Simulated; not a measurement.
# Nudged elastic band run: AlBF2H4O2

Input file:

```yaml
crystal:
  periodic: [false, false, false]
  atoms:
    - { symbol: B, position_ang: [-0.308288, 0.395833, 0.635232] }
    - { symbol: O, position_ang: [-0.502066, -0.854805, 1.155128] }
    - { symbol: H, position_ang: [-0.626871, -1.528368, 0.477612] }
    - { symbol: F, position_ang: [1.277916, 0.751304, 0.552419] }
    - { symbol: F, position_ang: [-0.770377, 0.70238, -0.588034] }
    - { symbol: O, position_ang: [-0.559114, 1.455457, 1.664875] }
    - { symbol: Al, position_ang: [1.222181, 2.09611, 1.782295] }
    - { symbol: H, position_ang: [1.834637, 1.675943, 3.170938] }
    - { symbol: H, position_ang: [1.411472, 3.486896, 1.078973] }
    - { symbol: H, position_ang: [-1.077591, 1.11345, 2.405362] }
basis:
  gaussian: { orbitals: def2-SVP }
hamiltonian:
  xc: cam_b3lyp
neb:
  order_check: false
  images: 5
  f_tol: 0.05
  max_iterations: 60
  final_atoms:
    - { symbol: B, position_ang: [0.0594042, 0.54820733, 0.39882766] }
    - { symbol: O, position_ang: [-0.60664424, -0.92210052, 1.19696031] }
    - { symbol: H, position_ang: [-1.48730602, -1.06289601, 0.81564877] }
    - { symbol: F, position_ang: [1.07718102, 0.03838946, -0.32150689] }
    - { symbol: F, position_ang: [-1.03959253, 0.88676205, -0.33205818] }
    - { symbol: O, position_ang: [0.34849947, 1.31133645, 1.50868226] }
    - { symbol: Al, position_ang: [1.19442466, 2.65153122, 2.12155867] }
    - { symbol: H, position_ang: [1.13263885, 2.83479005, 3.68581527] }
    - { symbol: H, position_ang: [1.96147391, 3.62711352, 1.1518194] }
    - { symbol: H, position_ang: [-0.73818033, -0.61893355, 2.10905273] }
  initial_path:
    images:
      - { positions_ang: [[-0.308288, 0.395833, 0.635232], [-0.502066, -0.854805, 1.155128], [-0.626871, -1.528368, 0.477612], [1.277916, 0.751304, 0.552419], [-0.770377, 0.70238, -0.588034], [-0.559114, 1.455457, 1.664875], [1.222181, 2.09611, 1.782295], [1.834637, 1.675943, 3.170938], [1.411472, 3.486896, 1.078973], [-1.077591, 1.11345, 2.405362]] }
      - { positions_ang: [[-0.22254212, 0.29203962, 0.40656437], [-0.3174809, -0.58301141, 1.33737048], [-0.69462278, -1.14145336, 1.00803087], [1.20237472, 0.55450447, 0.11069144], [-0.92373387, 0.50188938, -0.60643862], [-0.3657502, 1.52528192, 1.30931163], [1.05932247, 2.09423619, 1.91247507], [1.66013251, 1.44156368, 3.1457319], [1.20114865, 3.5182949, 1.5961255], [-0.69694949, 1.09085459, 2.11493735]] }
      - { positions_ang: [[-0.13679623, 0.18824624, 0.17789673], [-0.1328958, -0.31121781, 1.51961295], [-0.76237456, -0.75453871, 1.53844975], [1.12683345, 0.35770494, -0.33103612], [-1.07709074, 0.30139876, -0.62484324], [-0.17238641, 1.59510685, 0.95374827], [0.89646395, 2.09236237, 2.04265514], [1.48562802, 1.20718437, 3.12052581], [0.99082529, 3.54969381, 2.11327801], [-0.31630797, 1.06825919, 1.8245127]] }
      - { positions_ang: [[-0.05105035, 0.08445287, -0.0507709], [0.05168929, -0.03942422, 1.70185543], [-0.83012633, -0.36762407, 2.06886862], [1.05129217, 0.16090541, -0.77276368], [-1.2304476, 0.10090814, -0.64324786], [0.02097739, 1.66493177, 0.5981849], [0.73360542, 2.09048856, 2.17283521], [1.31112353, 0.97280505, 3.09531971], [0.78050194, 3.58109271, 2.63043051], [0.06433354, 1.04566378, 1.53408805]] }
      - { positions_ang: [[-0.01423217, 0.23903769, 0.09909529], [-0.16775522, -0.33364965, 1.53355706], [-1.04918623, -0.59938138, 1.65112867], [1.05992179, 0.12006676, -0.62234475], [-1.16682925, 0.36285944, -0.53951797], [0.13015142, 1.54706666, 0.90168402], [0.88721183, 2.27750278, 2.15574303], [1.25162864, 1.59346672, 3.29215156], [1.17415927, 3.59643298, 2.13756014], [-0.20317108, 0.490798, 1.72574294]] }
      - { positions_ang: [[0.02258602, 0.39362251, 0.24896148], [-0.38719973, -0.62787509, 1.36525868], [-1.26824613, -0.8311387, 1.23338872], [1.0685514, 0.07922811, -0.47192582], [-1.10321089, 0.62481075, -0.43578807], [0.23932544, 1.42920156, 1.20518314], [1.04081825, 2.464517, 2.13865085], [1.19213375, 2.21412838, 3.48898342], [1.56781659, 3.61177325, 1.64468977], [-0.47067571, -0.06406777, 1.91739784]] }
      - { positions_ang: [[0.0594042, 0.54820733, 0.39882766], [-0.60664424, -0.92210052, 1.19696031], [-1.48730602, -1.06289601, 0.81564877], [1.07718102, 0.03838946, -0.32150689], [-1.03959253, 0.88676205, -0.33205818], [0.34849947, 1.31133645, 1.50868226], [1.19442466, 2.65153122, 2.12155867], [1.13263885, 2.83479005, 3.68581527], [1.96147391, 3.62711352, 1.1518194], [-0.73818033, -0.61893355, 2.10905273]] }
```

Run as:

```bash
$ dft run input.yaml --threads 4 --pin off --max-ram 5120MiB --backend cpu --events-out ev --progress --plain --runs-dir out
```

Output, in part (warnings, iteration lines, the closing report on the highest movable image, with atoms numbered from 0):

```
NEB end point (image 0): max|allowed force component| = 2.080e-2 eV/Å (the criterion of neb.relax_end_points is 1.000e-2)
NEB end point (image 6): max|allowed force component| = 1.833e-2 eV/Å (the criterion of neb.relax_end_points is 1.000e-2)
NEB iter   1: max|band force component| = 1.874e1 eV/Å  barrier→ = 7.1843 eV  barrier← = 6.2225 eV  Δτ_max = 0.1973 Å  (191 SCF iters)
NEB iter   2: max|band force component| = 3.372e0 eV/Å  barrier→ = 4.4061 eV  barrier← = 3.4443 eV  Δτ_max = 0.1980 Å  (173 SCF iters)
NEB iter   3: max|band force component| = 1.967e0 eV/Å  barrier→ = 3.2523 eV  barrier← = 2.2905 eV  Δτ_max = 0.1955 Å  (153 SCF iters)
NEB iter   4: max|band force component| = 1.192e0 eV/Å  barrier→ = 2.6327 eV  barrier← = 1.6709 eV  Δτ_max = 0.1952 Å  (160 SCF iters)
NEB iter   5: max|band force component| = 1.041e0 eV/Å  barrier→ = 2.3064 eV  barrier← = 1.3446 eV  Δτ_max = 0.2000 Å  (151 SCF iters)
NEB iter   6: max|band force component| = 4.738e-1 eV/Å  barrier→ = 2.1030 eV  barrier← = 1.1412 eV  CI = image 3  Δτ_max = 0.2000 Å  (153 SCF iters)
NEB iter   7: max|band force component| = 5.379e-1 eV/Å  barrier→ = 1.9489 eV  barrier← = 0.9870 eV  CI = image 3  Δτ_max = 0.0999 Å  (153 SCF iters)
NEB iter   8: max|band force component| = 5.367e-1 eV/Å  barrier→ = 1.8799 eV  barrier← = 0.9181 eV  CI = image 3  Δτ_max = 0.0999 Å  (153 SCF iters)
NEB iter   9: max|band force component| = 2.555e-1 eV/Å  barrier→ = 1.8261 eV  barrier← = 0.8643 eV  CI = image 3  Δτ_max = 0.1999 Å  (155 SCF iters)
NEB iter  10: max|band force component| = 5.655e-1 eV/Å  barrier→ = 1.7459 eV  barrier← = 0.7841 eV  CI = image 3  Δτ_max = 0.1003 Å  (153 SCF iters)
NEB iter  11: max|band force component| = 1.494e-1 eV/Å  barrier→ = 1.7203 eV  barrier← = 0.7584 eV  CI = image 3  Δτ_max = 0.2000 Å  (155 SCF iters)
NEB iter  12: max|band force component| = 7.614e-1 eV/Å  barrier→ = 1.6727 eV  barrier← = 0.7109 eV  CI = image 3  Δτ_max = 0.1000 Å  (152 SCF iters)
NEB iter  13: max|band force component| = 3.726e-1 eV/Å  barrier→ = 1.6625 eV  barrier← = 0.7007 eV  CI = image 3  Δτ_max = 0.2000 Å  (154 SCF iters)
NEB iter  14: max|band force component| = 3.404e-1 eV/Å  barrier→ = 1.6439 eV  barrier← = 0.6821 eV  CI = image 3  Δτ_max = 0.1623 Å  (152 SCF iters)
NEB iter  15: max|band force component| = 3.374e-1 eV/Å  barrier→ = 1.6352 eV  barrier← = 0.6734 eV  CI = image 3  Δτ_max = 0.1989 Å  (156 SCF iters)
NEB iter  16: max|band force component| = 2.353e0 eV/Å  barrier→ = 1.6307 eV  barrier← = 0.6689 eV  CI = image 3  Δτ_max = 0.1001 Å  (161 SCF iters)
NEB iter  17: max|band force component| = 3.574e-1 eV/Å  barrier→ = 1.6280 eV  barrier← = 0.6661 eV  CI = image 3  Δτ_max = 0.2000 Å  (155 SCF iters)
NEB iter  18: max|band force component| = 8.204e-1 eV/Å  barrier→ = 1.6253 eV  barrier← = 0.6635 eV  CI = image 3  Δτ_max = 0.0972 Å  (154 SCF iters)
NEB iter  19: max|band force component| = 5.882e-1 eV/Å  barrier→ = 1.6235 eV  barrier← = 0.6617 eV  CI = image 3  Δτ_max = 0.0822 Å  (155 SCF iters)
NEB iter  20: max|band force component| = 4.010e-1 eV/Å  barrier→ = 1.6215 eV  barrier← = 0.6597 eV  CI = image 3  Δτ_max = 0.0935 Å  (155 SCF iters)
NEB iter  21: max|band force component| = 2.166e-1 eV/Å  barrier→ = 1.6194 eV  barrier← = 0.6576 eV  CI = image 3  Δτ_max = 0.0692 Å  (153 SCF iters)
NEB iter  22: max|band force component| = 1.957e-1 eV/Å  barrier→ = 1.6178 eV  barrier← = 0.6559 eV  CI = image 3  Δτ_max = 0.0436 Å  (154 SCF iters)
NEB iter  23: max|band force component| = 4.542e-1 eV/Å  barrier→ = 1.6167 eV  barrier← = 0.6548 eV  CI = image 3  Δτ_max = 0.0219 Å  (153 SCF iters)
NEB iter  24: max|band force component| = 7.958e-2 eV/Å  barrier→ = 1.6158 eV  barrier← = 0.6540 eV  CI = image 3  Δτ_max = 0.0310 Å  (147 SCF iters)
NEB iter  25: max|band force component| = 8.098e-2 eV/Å  barrier→ = 1.6151 eV  barrier← = 0.6532 eV  CI = image 3  Δτ_max = 0.0155 Å  (154 SCF iters)
NEB iter  26: max|band force component| = 5.529e-2 eV/Å  barrier→ = 1.6148 eV  barrier← = 0.6529 eV  CI = image 3  Δτ_max = 0.0155 Å  (148 SCF iters)
NEB iter  27: max|band force component| = 6.459e-2 eV/Å  barrier→ = 1.6145 eV  barrier← = 0.6527 eV  CI = image 3  Δτ_max = 0.0077 Å  (147 SCF iters)
NEB iter  28: max|band force component| = 2.725e-2 eV/Å  barrier→ = 1.6144 eV  barrier← = 0.6526 eV  CI = image 3  Δτ_max = 0.0000 Å  (273 SCF iters)
Total energy: -16858.88833240 eV, -619.5527188507 hartree
Atom 0 at    -0.134879     0.471073     0.301063 Å, force     0.000471    -0.000237    -0.000037 eV/Å
Atom 1 at    -0.395360    -0.883600     0.978517 Å, force    -0.000347    -0.002460    -0.003234 eV/Å
Atom 2 at    -1.326512    -1.137159     0.922180 Å, force    -0.000911     0.002124     0.000714 eV/Å
Atom 3 at     0.898447     0.441709    -0.565859 Å, force    -0.000917    -0.001077     0.000204 eV/Å
Atom 4 at    -1.285698     1.005012    -0.180704 Å, force    -0.000248     0.001708    -0.000769 eV/Å
Atom 5 at     0.262671     1.054935     1.658921 Å, force     0.003805    -0.003956     0.007386 eV/Å
Atom 6 at     1.102720     2.437967     2.270948 Å, force     0.006728    -0.002430    -0.004359 eV/Å
Atom 7 at     1.442588     2.380831     3.804012 Å, force    -0.003669     0.002063     0.000708 eV/Å
Atom 8 at     1.421556     3.606026     1.274705 Å, force    -0.004489     0.001671     0.000619 eV/Å
Atom 9 at    -0.083633    -0.082593     1.871017 Å, force    -0.000423     0.002593    -0.001233 eV/Å
Dipole moment:    -0.134816    -0.014705     0.673478 e Å
```

The forces met the threshold. A vibrational analysis at the climbing image gives one clearly imaginary mode, 1311i cm⁻¹: a first-order saddle point. The orbitals stay closed-shell, which can raise the energy where a bond breaks towards radicals; this wasn't checked here.

Final band (atoms are numbered from 1 in the order of the input):

| image | path coordinate (Å) | energy (eV) | F4–Al7 (Å) | O6–H10 (Å) | O2–H10 (Å) |
| --- | --- | --- | --- | --- | --- |
| 0 | 0.00 | 0.00 | 1.82 | 0.97 | 2.40 |
| 1 | 1.11 | 0.28 | 1.94 | 0.97 | 2.33 |
| 2 | 2.23 | 1.00 | 2.93 | 0.97 | 2.17 |
| 3 | 3.34 | 1.61 | 3.47 | 1.21 | 1.24 |
| 4 | 3.71 | 1.21 | 3.50 | 1.62 | 1.01 |
| 5 | 4.08 | 1.00 | 3.53 | 2.01 | 0.97 |
| 6 | 4.45 | 0.96 | 3.58 | 2.30 | 0.97 |

Run time: 3.8 min on 4 threads of Arm Neoverse V2 (shared host), peak memory 0.29 GiB.
